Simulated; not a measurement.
```yaml
crystal:
  periodic: [false, false, false]
  atoms:
    - {symbol: C, position_ang: [1.903889, -0.824418, 1.986044]}
    - {symbol: Ge, position_ang: [2.015929, -0.135361, 0.147084]}
    - {symbol: C, position_ang: [2.428728, -1.639427, -1.050048]}
    - {symbol: C, position_ang: [3.503698, 1.149294, 0.062986]}
    - {symbol: Ge, position_ang: [-0.081357, 0.908114, -0.499684]}
    - {symbol: C, position_ang: [-0.225291, 2.691928, 0.335101]}
    - {symbol: C, position_ang: [-0.121031, 1.165524, -2.457154]}
    - {symbol: Ge, position_ang: [-1.961359, -0.470583, 0.186145]}
    - {symbol: C, position_ang: [-1.619139, -2.361336, -0.234627]}
    - {symbol: C, position_ang: [-3.613044, 0.073319, -0.734183]}
    - {symbol: C, position_ang: [-2.252498, -0.313864, 2.124299]}
    - {symbol: H, position_ang: [2.867612, -1.265414, 2.288629]}
    - {symbol: H, position_ang: [1.130078, -1.604012, 2.066417]}
    - {symbol: H, position_ang: [1.655561, -0.020593, 2.696806]}
    - {symbol: H, position_ang: [1.628327, -2.395178, -1.025398]}
    - {symbol: H, position_ang: [2.542780, -1.294202, -2.089542]}
    - {symbol: H, position_ang: [3.370212, -2.123564, -0.743270]}
    - {symbol: H, position_ang: [3.624226, 1.548974, -0.956016]}
    - {symbol: H, position_ang: [3.332039, 1.995652, 0.746175]}
    - {symbol: H, position_ang: [4.446742, 0.658021, 0.353524]}
    - {symbol: H, position_ang: [-0.199546, 2.617798, 1.433176]}
    - {symbol: H, position_ang: [0.609499, 3.334315, 0.012477]}
    - {symbol: H, position_ang: [-1.168858, 3.180469, 0.044236]}
    - {symbol: H, position_ang: [-0.052359, 0.201448, -2.984185]}
    - {symbol: H, position_ang: [0.721284, 1.797002, -2.781714]}
    - {symbol: H, position_ang: [-1.058495, 1.658713, -2.759702]}
    - {symbol: H, position_ang: [-0.741625, -2.733510, 0.317154]}
    - {symbol: H, position_ang: [-2.487864, -2.978862, 0.046020]}
    - {symbol: H, position_ang: [-1.431624, -2.500919, -1.310891]}
    - {symbol: H, position_ang: [-3.862998, 1.122392, -0.511410]}
    - {symbol: H, position_ang: [-4.455613, -0.557851, -0.407403]}
    - {symbol: H, position_ang: [-3.508204, -0.030846, -1.825374]}
    - {symbol: H, position_ang: [-1.356932, -0.624395, 2.684591]}
    - {symbol: H, position_ang: [-3.094061, -0.953565, 2.436452]}
    - {symbol: H, position_ang: [-2.488707, 0.724939, 2.403284]}
basis:
  gaussian: {orbitals: def2-TZVP, initial_orbitals: start.molden}
hamiltonian: {xc: pbe0, dispersion: d4}
scf: {omitted_lower_state_checks: [starts]}
output: {forces: true, orbitals: {seedname: orbitals}}
```

The file start.molden holds the orbitals of an earlier run on this structure, at another level or in another basis.

```sh
$ dft run in.yaml --threads 4 --pin off --events-out ev --progress --plain --max-ram 6963MiB
```

Does this run fit into the memory that it is given?

No. It has 536 basis functions, and the program plans for 7.28 GiB where 6.79 GiB are given.

The PBE0-D4/def2-TZVP single point behind this (35 atoms in its input) lasted 17 s of wall time on 4 threads of Arm Neoverse V1. The host was shared, and the program was a development build.
